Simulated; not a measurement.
A set of 12 reactions (redistribution), with CCSD(T)/CBS values in kJ/mol:

| reaction | ΔE |
| --- | --- |
| `O[Si]([SiH3])([SiH3])Cl` + `BNC(C)O` → `CC(O)N[SiH3]` + `B[Si](O)([SiH3])Cl` | 140.8 |
| `F[SiH2][AlH][GeH3]` + `CO[SiH](F)SC` → `CO[SiH](F)S[SiH2]F` + `[CH3][AlH][GeH3]` | -132.6 |
| `[AlH2][BH][GeH3]` + `OC(F)[SiH3]` → `O[BH][AlH2]` + `F[CH]([SiH3])[GeH3]` | -161.4 |
| `O[SiH2][SiH]1CO1` + `C[SiH](F)S` → `S[SiH]1CO1` + `C[SiH](F)[SiH2]O` | 17.5 |
| `C[O][Sb]([SiH3])[O]C` + `[NH2][SnH3]` → `C[O][SbH][SiH3]` + `C[O][SnH2][NH2]` | -3.3 |
| `[SiH3]O[SiH2]BS` + `CSP` → `CS[SiH2]O[SiH3]` + `PBS` | -89.5 |
| `OBCF` + `B[SiH2][SiH3]` → `B[SiH2]BO` + `FC[SiH3]` | 49.1 |
| `[F][In]([Cl])[O][SiH3]` + `C[N](C)[Ga]([NH2])[SH]` → `[NH2][In]([Cl])[O][SiH3]` + `C[N](C)[Ga]([F])[SH]` | -23.2 |
| `[CH3][AlH][O][SiH](F)F` + `C#CC(=O)[SiH3]` → `O=C([SiH3])[SiH](F)F` + `C#C[O][AlH][CH3]` | 251.8 |
| `FB1OCO1` + `CO[Si](N)(F)[SiH3]` → `[SiH3]B1OCO1` + `CO[Si](N)(F)F` | -21.8 |
| `BB(Cl)OC` + `O[CH]([SiH3])[GeH3]` → `B[CH]([SiH3])[GeH3]` + `COB(O)Cl` | -303.7 |
| `[CH3][Al]([Cl])[GaH2]` + `C[SiH2]BS` → `[CH3][Al]([Cl])[BH]S` + `C[SiH2][GaH2]` | 19.4 |

Gas-phase electronic energies from the program, PBE0-D4/def2-TZVP geometries. CCSD(T)/CBS is the MP2 limit (def2-TZVPP, def2-QZVPP) plus CCSD(T) − MP2 in def2-TZVPP, frozen cores. This one scheme is used for every species. DFT in def2-TZVPP. B3LYP here is the variant with VWN-RPA as its local correlation; programs differ in this. Elements past krypton have def2 core potentials. For Ga, Ge, In, Sb, Sn outer-core shells are correlated without core-valence functions, which leaves a few kJ/mol of doubt a bond. Scalar relativity is left out up to krypton. One conformer a species, not always the lowest. Close contacts that the SMILES don't draw, and that count in the energies: Cl···B 2.33 Å in `B[Si](O)([SiH3])Cl`.

Task: Give the mean, mean absolute and largest difference (level minus CCSD(T)/CBS, kJ/mol) for: PBE-D4, PBE0-D4, B3LYP-D4, ωB97X-V, ωB97M-V, B2PLYP, PBE, r2SCAN, PBE0, MP2/def2-TZVPP, CCSD/def2-TZVPP, HF/def2-QZVPP, SCS-MP2/def2-QZVPP, HF/CBS(def2). (Best estimate.)

Result: Computed: 
```csv
level,mean,mean absolute,largest
PBE-D4,3.1,9.3,-32.1
PBE0-D4,1.9,6.1,-21.8
B3LYP-D4,1.8,5.0,-15.5
ωB97X-V,0.9,4.2,-17.2
ωB97M-V,-1.7,3.1,-13.5
B2PLYP,0.4,2.4,-5.6
PBE,3.6,9.7,-30.8
r2SCAN,0.5,3.6,-8.1
PBE0,2.3,6.5,-20.6
MP2/def2-TZVPP,-3.4,5.7,-15.7
CCSD/def2-TZVPP,0.1,1.6,-6.2
HF/def2-QZVPP,2.4,5.7,12.5
SCS-MP2/def2-QZVPP,-1.7,3.2,7.8
HF/CBS(def2),2.4,5.7,12.4
```

The largest T1 diagnostic in the set is 0.016, for `PBS` (customary mark 0.02).

CCSD(T)/CBS is a level of theory with its own doubt, and the functionals carry their triple-zeta basis error, so these figures describe this set and don't rank the functionals.

Wall times of runs on species here (7 to 15 atoms): PBE-D4/def2-TZVPP single point (48 runs), 0.7 to 9 s each on 2 to 4 threads, plus one NVIDIA H100 GPU for 6 of the runs; wB97X-V/def2-TZVPP single point (48 runs), 1.9 to 30 s each on 2 to 4 threads, plus one NVIDIA H100 GPU for 6 of the runs; CCSD(T)/def2-QZVPP single point (2 runs), 23 to 30 s each on one NVIDIA H100 GPU, with 2 threads; PBE0-D4/def2-TZVP vibrational analysis (29 runs), 17 s to 11 min each on 2 to 4 threads, plus one NVIDIA H100 GPU for 3 of the runs. They ran on various AMD EPYC, Arm Neoverse and Intel Xeon processors (where recorded). Some hosts and some GPUs were shared with other jobs. The program was a development build.
